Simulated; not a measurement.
Nb4+, 37 electrons, occupied as [Kr] 5p1 (not the ground configuration).

Calculated with a radial shooting solver on a logarithmic mesh with Libxc functionals: scalar-relativistic Kohn-Sham, PBE, spin-polarised, spherical densities, finite nucleus; open shells are filled with parallel spins first (spin-orbit coupling, left out, can overturn this in heavy ions); Fermi nuclear charge, rms radius 4.324 fm.

Energy parts (hartree):
| part | energy |
|---|---|
| total | -3815.96587 |
| kinetic | 3929.20538 |
| electron-nucleus | -9122.14018 |
| Hartree | 1493.97205 |
| exchange-correlation | -117.00311 |

Orbitals (lengths in bohr, moments of r in powers of bohr):
orbital  occ.  eigenvalue (hartree)      <r>
1s up       1             -693.1409  0.03610
1s down     1             -693.1397  0.03610
2s up       1             -98.67132   0.1580
2s down     1             -98.67063   0.1580
2p up       3             -88.31683   0.1377
2p down     3             -88.31570   0.1377
3s up       1             -18.09547   0.4430
3s down     1             -18.09410   0.4430
3p up       3             -14.71071   0.4455
3p down     3             -14.70916   0.4455
3d up       5              -9.18183   0.4323
3d down     5              -9.18017   0.4323
4s up       1              -4.00672    1.127
4s down     1              -4.00001    1.126
4p up       3              -3.08800    1.236
4p down     3              -3.08022    1.233
4d up       0              -1.75919    1.563
4d down     0              -1.74534    1.548
5s up       0              -1.40096    2.565
5s down     0              -1.35704    2.518
5p up       1              -1.15151    2.881

The highest occupied level is 5p up at -31.334 eV. The configuration is held as typed, so some empty levels lie below it. Spin moment in Bohr magnetons: 1. The density falls to 0.001 e/bohr^3 at r = 3.94 bohr. The electron density at the nucleus is 8.408e+04 e/bohr^3 (large components only). Summed over all electrons, <r^2> = 26.80 bohr^2, which gives a Langevin (diamagnetic) susceptibility term of -21.2 x 10^-6 cm^3/mol. The spin density at the nucleus is -0.1611 e/bohr^3 (1s -0.0805, 2s 0.0189, 3s 0.0120, 4s -0.1115).

The calculation behind this took 0.19 s on one thread (processor not recorded).
